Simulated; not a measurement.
Question: Charge is removed step by step from the 6p3/2 level of Mt, starting from [Hg] 5f14 6p(1/2: 2, 3/2: 4) 6d7 7s2. All-electron calculation, Dirac Kohn-Sham, PBEsol, spin-unpolarised, spherical densities, finite nucleus; open shells fill j = l - 1/2 first; Fermi nuclear charge, rms radius 6.02 fm (estimated from 0.836 A^(1/3) + 0.57 fm). Program: a radial shooting solver on a logarithmic mesh with Libxc functionals. At the starting occupation the eigenvalue is -43.370 eV. Estimate the energy to remove one whole electron from this level, the eigenvalue at the end, and how far E(n) bends from a straight line.

Answer: Delta-SCF 49.010 eV; final eigenvalue -54.937 eV; the deviation from the straight line is -1.448 eV at 0.5 electron removed, the largest on the grid computed. Slater's transition state (half an electron removed) gives 48.938 eV. Integrating minus the eigenvalue over the occupation (Janak's theorem) gives 49.010 eV. The mean slope of the eigenvalue, de/dn, is 11.6 eV per electron.

Cost: 5 timed runs behind this took 0.27 to 0.28 s of wall time each (median 0.28 s), on one thread (processor not recorded).
